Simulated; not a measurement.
Reactions of C₄H₉Cl, SMILES `CC(C)(C)Cl`.

Program: an electronic-structure code. Geometries: PBE0-D4/def2-TZVP. ΔE: electronic, gas phase. CCSD(T)/CBS is the MP2 limit (def2-TZVPP, def2-QZVPP) plus CCSD(T) − MP2 in def2-TZVPP, frozen cores. This one scheme is used for every species, atoms too. Open shells (•) are unrestricted, without spin–orbit coupling. Spin–orbit coupling would lower the free atoms: a little for C, Cl. For Ti outer-core shells are correlated without core-valence functions, so the limit isn't a true one: a few kJ/mol of doubt a bond, and 10 to 20 or more in all where bonds break to atoms. Scalar relativity is left out up to krypton. One conformer a species, not always the lowest.

Order these by ΔE at CCSD(T)/CBS, lowest first. (Estimate.)
A. `CC(C)(C)Cl` → HCl + `C=C(C)C`
B. `CC(C)(C)Cl` → 4 C• + Cl• + 9 H•
C. `CC(C)(C)Cl` + `[OH][Ti]([F])([SH])[Cl]` → `C[O][Ti]([F])([SH])[Cl]` + `CC(C)Cl`
D. `CC(C)(C)Cl` + H₂ → `CC(C)Cl` + CH₄
E. `CC(C)(C)Cl` → `CC(C)Cl` + `[CH2]` (triplet)
F. `CC(C)(C)Cl` + HCl → `CC(C)(Cl)Cl` + CH₄
G. `CC(C)(C)Cl` → `CCC(C)Cl`

D (-53.8 kJ/mol), G (+12.3 kJ/mol), F (+25.3 kJ/mol), C (+46.3 kJ/mol), A (+91.4 kJ/mol), E (+449.3 kJ/mol), B (+5384.9 kJ/mol).

Largest T1 diagnostic: 0.025, for `[OH][Ti]([F])([SH])[Cl]`, so its coupled-cluster energy is less sure.

Wall-clock times of runs on species here: PBE0-D4/def2-TZVP vibrational analysis (9 runs), 0.15 s to 3.4 min each. They ran on 2 to 4 threads of various AMD EPYC, Arm Neoverse and Intel Xeon processors (where recorded). Some shared hosts; development build.
